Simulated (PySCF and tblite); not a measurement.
Values are calculated unless marked as measured or tabulated.
C₆H₁₂O, numbered as in [CH3:1][C@H:2]1[CH2:3][CH2:4][CH2:5][O:6][CH2:7]1.

Free energies: PBE0-D3(BJ)/def2-TZVP on PBE0-D3(BJ)/def2-SVP structures plus GFN2-xTB thermal terms, symmetry and mirror images included. Conformers within 4 kcal/mol (GFN2-xTB free energy) were kept, 7 at most. Programs: PySCF with density fitting and tblite.

Rotational constants are equilibrium values for the commonest isotopes; dipoles come from the energy level named.

The 6-ring runs over atoms 2–3–4–5–6–7.

```tsv
conformer	shape	symmetry	weight %
1	6-ring chair (all substituents equatorial)	C1	92.7
2	6-ring chair (C1 axial)	C1	7.3
```

Sets of constants, in random order:

```json
{"set": "P", "A (MHz)": "4454", "B (MHz)": "2295", "C (MHz)": "1664", "abs μa (D)": "0.62", "abs μb (D)": "1.11", "abs μc (D)": "0.44"}
{"set": "Q", "A (MHz)": "3674", "B (MHz)": "2689", "C (MHz)": "2043", "abs μa (D)": "0.30", "abs μb (D)": "1.08", "abs μc (D)": "0.77"}
```

(1) Match each set to its conformer.

## Answers

(1) P is conformer 1, Q is conformer 2.

Cost: the run behind this (19 atoms in its input) took 6.5 min of wall time on one thread of AMD EPYC 7571. The host was shared with other jobs.
